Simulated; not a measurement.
C$_{5}$H$_{12}$B (SMILES [CH2]B(CC)CC), doublet, geometry from GFN2-xTB. Base run: MP2/STO-3G.

Here is a job for the program.
Input:
```yaml
crystal:
  periodic: [false, false, false]
  atoms:
    - {symbol: C, position_ang: [0.10409044, 0.61883245, -1.64324579]}
    - {symbol: B, position_ang: [-0.03673243, 0.38608715, -0.17644443]}
    - {symbol: C, position_ang: [1.17071369, -0.05286652, 0.76868788]}
    - {symbol: C, position_ang: [2.47588794, -0.45167808, 0.08272398]}
    - {symbol: C, position_ang: [-1.47518250, 0.54910000, 0.51736773]}
    - {symbol: C, position_ang: [-2.26454479, -0.75107039, 0.31908363]}
    - {symbol: H, position_ang: [1.02173887, 0.92503159, -2.12099606]}
    - {symbol: H, position_ang: [-0.71577674, 0.52662001, -2.33942613]}
    - {symbol: H, position_ang: [0.85502393, -0.87237012, 1.42010092]}
    - {symbol: H, position_ang: [1.37138162, 0.78743792, 1.44263178]}
    - {symbol: H, position_ang: [2.31780254, -1.30165364, -0.57736087]}
    - {symbol: H, position_ang: [2.86634279, 0.37195802, -0.51033938]}
    - {symbol: H, position_ang: [3.23185633, -0.72767288, 0.81696201]}
    - {symbol: H, position_ang: [-1.39105397, 0.74477089, 1.58736705]}
    - {symbol: H, position_ang: [-2.05247428, 1.36841118, 0.08569121]}
    - {symbol: H, position_ang: [-2.39018860, -0.96776359, -0.73921279]}
    - {symbol: H, position_ang: [-1.74473043, -1.58928146, 0.77759154]}
    - {symbol: H, position_ang: [-3.25204853, -0.66982835, 0.77150825]}
basis:
  gaussian:
    orbitals: STO-3G
magnetization: {spin_polarized: true, initial_magnetization: 1}
correlation: {method: mp2}
```

The base run was repeated with changes; each row names its change, and settings that it needs were set with it.

```tsv
change	ΔE vs base (kcal/mol)	SCF-reference <S^2>
base	0.000	0.760
charge = 1; multiplicity = 3	(withheld)	(withheld)
charge = 2; multiplicity = 2	508.1	0.763
charge = 0; multiplicity = 6	526.6	8.765
charge = -1; multiplicity = 1	77.4	0.000
charge = 0; multiplicity = 4	185.5	3.764
charge = 1; multiplicity = 1	(withheld)	0.000
```

### Question
Some entries are withheld; supply them.

### Answer

- charge = 1; multiplicity = 3, ΔE vs base (kcal/mol): 196.5
- charge = 1; multiplicity = 3, SCF-reference <S^2>: 2.016
- charge = 1; multiplicity = 1, ΔE vs base (kcal/mol): 170.6

All states are at the same geometry, so the differences are vertical. Another spin state of an ion may lie lower. Anions depend strongly on diffuse functions, and one that lies above the neutral species isn't bound at this level. A row whose <S^2> is well above S(S+1) is a mixture of spin states.
